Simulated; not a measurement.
# Nudged elastic band run: Cl$_{4}$HTi

input.yaml

```yaml
crystal:
  periodic: [false, false, false]
  atoms:
    - { symbol: Ti, position_ang: [0.00421, 0.0, -0.282739] }
    - { symbol: Cl, position_ang: [0.015663, 0.0, 1.903438] }
    - { symbol: Cl, position_ang: [2.061525, 0.0, -1.02327] }
    - { symbol: Cl, position_ang: [-1.030127, 1.785118, -1.006822] }
    - { symbol: Cl, position_ang: [-1.030127, -1.785118, -1.006822] }
    - { symbol: H, position_ang: [-0.018845, 0.0, 5.958616] }
magnetization:
  spin_polarized: true
  initial_magnetization: 1
basis:
  gaussian: { orbitals: def2-SVP }
hamiltonian:
  xc: revpbe
neb:
  order_check: false
  images: 7
  f_tol: 0.03
  max_iterations: 60
  final_atoms:
    - { symbol: Ti, position_ang: [-0.30820692, -1.66e-06, 0.17143494] }
    - { symbol: Cl, position_ang: [-0.61173014, -8.697e-05, 2.65512837] }
    - { symbol: Cl, position_ang: [1.94647904, -1.481e-05, 0.96834422] }
    - { symbol: Cl, position_ang: [-0.91464655, 1.9055103, -0.76380796] }
    - { symbol: Cl, position_ang: [-0.91460628, -1.9054727, -0.76392254] }
    - { symbol: H, position_ang: [0.80500985, 6.584e-05, 2.27522396] }
  initial_path:
    images:
      - { positions_ang: [[0.00421, 0.0, -0.282739], [0.015663, 0.0, 1.903438], [2.061525, 0.0, -1.02327], [-1.030127, 1.785118, -1.006822], [-1.030127, -1.785118, -1.006822], [-0.018845, 0.0, 5.958616]] }
      - { positions_ang: [[0.00316648, 0.0, -0.21205421], [0.01172502, 0.0, 2.08257854], [2.10488713, 0.0, -0.96472584], [-1.05165187, 1.8223135, -0.95242976], [-1.05165187, -1.8223135, -0.95242976], [-0.01417587, 0.0, 5.54146204]] }
      - { positions_ang: [[0.00212295, 0.0, -0.14136943], [0.00778704, 0.0, 2.26171907], [2.14824925, 0.0, -0.90618168], [-1.07317675, 1.859509, -0.89803752], [-1.07317675, -1.859509, -0.89803752], [-0.00950675, 0.0, 5.12430807]] }
      - { positions_ang: [[0.00107943, 0.0, -0.07068464], [0.00384905, 0.0, 2.44085961], [2.19161138, 0.0, -0.84763753], [-1.09470162, 1.8967045, -0.84364528], [-1.09470162, -1.8967045, -0.84364528], [-0.00483762, 0.0, 4.70715411]] }
      - { positions_ang: [[3.59e-05, 0.0, 1.5e-07], [-8.893e-05, 0.0, 2.62000015], [2.2349735, 0.0, -0.78909337], [-1.11622649, 1.9339, -0.78925304], [-1.11622649, -1.9339, -0.78925304], [-0.00016849, 0.0, 4.29000014]] }
      - { positions_ang: [[-0.0770248, -4.1e-07, 0.04285885], [-0.15299923, -2.174e-05, 2.6287822], [2.16284989, -3.7e-06, -0.34973397], [-1.06583151, 1.92680257, -0.78289177], [-1.06582144, -1.92679317, -0.78292041], [0.20112609, 1.646e-05, 3.7863061]] }
      - { positions_ang: [[-0.15408551, -8.3e-07, 0.08571755], [-0.30590954, -4.349e-05, 2.63756426], [2.09072627, -7.41e-06, 0.08962543], [-1.01543652, 1.91970515, -0.7765305], [-1.01541639, -1.91968635, -0.77658779], [0.40242068, 3.292e-05, 3.28261205]] }
      - { positions_ang: [[-0.23114621, -1.24e-06, 0.12857624], [-0.45881984, -6.523e-05, 2.64634632], [2.01860266, -1.111e-05, 0.52898483], [-0.96504154, 1.91260772, -0.77016923], [-0.96501134, -1.91257952, -0.77025516], [0.60371527, 4.938e-05, 2.77891801]] }
      - { positions_ang: [[-0.30820692, -1.66e-06, 0.17143494], [-0.61173014, -8.697e-05, 2.65512837], [1.94647904, -1.481e-05, 0.96834422], [-0.91464655, 1.9055103, -0.76380796], [-0.91460628, -1.9054727, -0.76392254], [0.80500985, 6.584e-05, 2.27522396]] }
```

Command:

```bash
$ dft run input.yaml --threads 4 --pin off --max-ram 5120MiB --backend cpu --events-out ev --progress --plain --runs-dir out
```

Output, in part (warnings, iteration lines, the closing report on the highest movable image, with atoms numbered from 0):

```
NEB end point (image 0): max|allowed force component| = 7.814e-3 eV/Å (the criterion of neb.relax_end_points is 1.000e-2)
NEB end point (image 8): max|allowed force component| = 7.443e-3 eV/Å (the criterion of neb.relax_end_points is 1.000e-2)
NEB iter   1: max|band force component| = 2.275e1 eV/Å  barrier→ = 3.4070 eV  barrier← = 4.0262 eV  Δτ_max = 0.2000 Å  (1571 SCF iters)
NEB iter   2: max|band force component| = 6.516e0 eV/Å  barrier→ = 0.1605 eV  barrier← = 0.7797 eV  Δτ_max = 0.2000 Å  (320 SCF iters)
NEB iter   3: max|band force component| = 3.427e0 eV/Å  barrier→ = 0.1784 eV  barrier← = 0.7976 eV  Δτ_max = 0.2000 Å  (302 SCF iters)
NEB iter   4: max|band force component| = 1.163e0 eV/Å  barrier→ = 0.2137 eV  barrier← = 0.8329 eV  Δτ_max = 0.1871 Å  (312 SCF iters)
NEB iter   5: max|band force component| = 1.416e0 eV/Å  barrier→ = 0.1706 eV  barrier← = 0.7898 eV  Δτ_max = 0.1033 Å  (372 SCF iters)
NEB iter   6: max|band force component| = 5.925e-1 eV/Å  barrier→ = 0.1445 eV  barrier← = 0.7637 eV  Δτ_max = 0.2000 Å  (305 SCF iters)
NEB iter   7: max|band force component| = 4.196e0 eV/Å  barrier→ = 0.0922 eV  barrier← = 0.7114 eV  Δτ_max = 0.1011 Å  (297 SCF iters)
NEB iter   8: max|band force component| = 5.922e-1 eV/Å  barrier→ = 0.0681 eV  barrier← = 0.6873 eV  Δτ_max = 0.1969 Å  (287 SCF iters)
NEB iter   9: max|band force component| = 6.249e-1 eV/Å  barrier→ = 0.2619 eV  barrier← = 0.8811 eV  Δτ_max = 0.1012 Å  (292 SCF iters)
NEB iter  10: max|band force component| = 9.165e-1 eV/Å  barrier→ = 0.2694 eV  barrier← = 0.8886 eV  Δτ_max = 0.0500 Å  (297 SCF iters)
NEB iter  11: max|band force component| = 6.780e-1 eV/Å  barrier→ = 0.2222 eV  barrier← = 0.8414 eV  Δτ_max = 0.1002 Å  (285 SCF iters)
NEB iter  12: max|band force component| = 7.964e-1 eV/Å  barrier→ = 0.1821 eV  barrier← = 0.8014 eV  Δτ_max = 0.1914 Å  (282 SCF iters)
NEB iter  13: max|band force component| = 8.938e-1 eV/Å  barrier→ = 0.1425 eV  barrier← = 0.7617 eV  Δτ_max = 0.1988 Å  (280 SCF iters)
NEB iter  14: max|band force component| = 9.782e-1 eV/Å  barrier→ = 0.0797 eV  barrier← = 0.6989 eV  Δτ_max = 0.1986 Å  (274 SCF iters)
NEB iter  15: max|band force component| = 9.988e-1 eV/Å  barrier→ = 0.2704 eV  barrier← = 0.8896 eV  Δτ_max = 0.2000 Å  (281 SCF iters)
NEB iter  16: max|band force component| = 4.028e0 eV/Å  barrier→ = 0.5641 eV  barrier← = 1.1833 eV  Δτ_max = 0.0998 Å  (276 SCF iters)
NEB iter  17: max|band force component| = 1.899e0 eV/Å  barrier→ = 0.2596 eV  barrier← = 0.8788 eV  Δτ_max = 0.2000 Å  (248 SCF iters)
NEB iter  18: max|band force component| = 9.246e-1 eV/Å  barrier→ = 0.1477 eV  barrier← = 0.7669 eV  Δτ_max = 0.2000 Å  (288 SCF iters)
NEB iter  19: max|band force component| = 5.234e-1 eV/Å  barrier→ = 0.0804 eV  barrier← = 0.6996 eV  Δτ_max = 0.1608 Å  (264 SCF iters)
NEB iter  20: max|band force component| = 1.949e-1 eV/Å  barrier→ = 0.0734 eV  barrier← = 0.6926 eV  CI = image 5  Δτ_max = 0.2000 Å  (254 SCF iters)
NEB iter  21: max|band force component| = 1.937e-1 eV/Å  barrier→ = 0.1409 eV  barrier← = 0.7601 eV  CI = image 5  Δτ_max = 0.1329 Å  (283 SCF iters)
NEB iter  22: max|band force component| = 2.451e-1 eV/Å  barrier→ = 0.1429 eV  barrier← = 0.7621 eV  CI = image 5  Δτ_max = 0.2000 Å  (248 SCF iters)
NEB iter  23: max|band force component| = 6.252e-1 eV/Å  barrier→ = 0.1402 eV  barrier← = 0.7594 eV  CI = image 5  Δτ_max = 0.1021 Å  (276 SCF iters)
NEB iter  24: max|band force component| = 9.525e-1 eV/Å  barrier→ = 0.1803 eV  barrier← = 0.7995 eV  CI = image 5  Δτ_max = 0.0502 Å  (270 SCF iters)
NEB iter  25: max|band force component| = 3.199e-1 eV/Å  barrier→ = 0.1962 eV  barrier← = 0.8154 eV  CI = image 5  Δτ_max = 0.1021 Å  (245 SCF iters)
NEB iter  26: max|band force component| = 3.522e-1 eV/Å  barrier→ = 0.2057 eV  barrier← = 0.8249 eV  CI = image 5  Δτ_max = 0.1016 Å  (259 SCF iters)
NEB iter  27: max|band force component| = 2.706e-1 eV/Å  barrier→ = 0.1987 eV  barrier← = 0.8179 eV  CI = image 5  Δτ_max = 0.2000 Å  (248 SCF iters)
NEB iter  28: max|band force component| = 1.548e-1 eV/Å  barrier→ = 0.1799 eV  barrier← = 0.7991 eV  CI = image 5  Δτ_max = 0.2000 Å  (281 SCF iters)
NEB iter  29: max|band force component| = 7.772e-1 eV/Å  barrier→ = 0.1696 eV  barrier← = 0.7888 eV  CI = image 5  Δτ_max = 0.1000 Å  (235 SCF iters)
NEB iter  30: max|band force component| = 1.180e-1 eV/Å  barrier→ = 0.1687 eV  barrier← = 0.7879 eV  CI = image 5  Δτ_max = 0.2000 Å  (245 SCF iters)
NEB iter  31: max|band force component| = 4.000e-1 eV/Å  barrier→ = 0.1712 eV  barrier← = 0.7904 eV  CI = image 5  Δτ_max = 0.1016 Å  (266 SCF iters)
NEB iter  32: max|band force component| = 1.113e0 eV/Å  barrier→ = 0.1684 eV  barrier← = 0.7876 eV  CI = image 5  Δτ_max = 0.0499 Å  (275 SCF iters)
NEB iter  33: max|band force component| = 2.061e-1 eV/Å  barrier→ = 0.1685 eV  barrier← = 0.7877 eV  CI = image 5  Δτ_max = 0.0980 Å  (255 SCF iters)
NEB iter  34: max|band force component| = 1.414e-1 eV/Å  barrier→ = 0.1683 eV  barrier← = 0.7875 eV  CI = image 5  Δτ_max = 0.1001 Å  (257 SCF iters)
NEB iter  35: max|band force component| = 2.813e-1 eV/Å  barrier→ = 0.1683 eV  barrier← = 0.7876 eV  CI = image 5  Δτ_max = 0.0500 Å  (228 SCF iters)
NEB iter  36: max|band force component| = 7.733e-2 eV/Å  barrier→ = 0.1683 eV  barrier← = 0.7876 eV  CI = image 5  Δτ_max = 0.0640 Å  (230 SCF iters)
NEB iter  37: max|band force component| = 1.163e-2 eV/Å  barrier→ = 0.1683 eV  barrier← = 0.7876 eV  CI = image 5  Δτ_max = 0.0000 Å  (757 SCF iters)
Total energy: -73196.55188040 eV, -2689.9236672000 hartree
Atom 0 at    -0.184348    -0.000013     0.147541 Å, force    -0.000017    -0.000000    -0.000014 eV/Å
Atom 1 at    -0.634208    -0.000069     2.327363 Å, force     0.000008     0.000003    -0.000001 eV/Å
Atom 2 at     2.006161     0.000001     0.023640 Å, force     0.000013     0.000001     0.000004 eV/Å
Atom 3 at    -1.004465     1.805259    -0.781311 Å, force     0.000001    -0.000008     0.000006 eV/Å
Atom 4 at    -1.004443    -1.805247    -0.781405 Å, force     0.000002     0.000008     0.000010 eV/Å
Atom 5 at     0.823602     0.000070     3.606574 Å, force    -0.000007    -0.000004    -0.000004 eV/Å
Dipole moment:    -0.047351     0.000002     0.086767 e Å
```

It converged. A vibrational analysis at the climbing image gives one clearly imaginary mode, 681i cm⁻¹: a first-order saddle point.

Final band (atoms are numbered from 1 in the order of the input):

```
image  path coordinate (Å)  energy (eV)  Cl2–H6 (Å)
    0                 0.00        0.000        4.06
    1                 0.86        0.000        4.01
    2                 1.72       -0.001        4.00
    3                 2.58       -0.003        3.99
    4                 3.44        0.013        3.05
    5                 4.30        0.168        1.94
    6                 4.90       -0.432        1.33
    7                 5.50       -0.546        1.33
    8                 6.10       -0.619        1.47
```

Time of the run: 14 min on 4 threads of Arm Neoverse V1, on a shared host, peak memory 0.33 GiB.
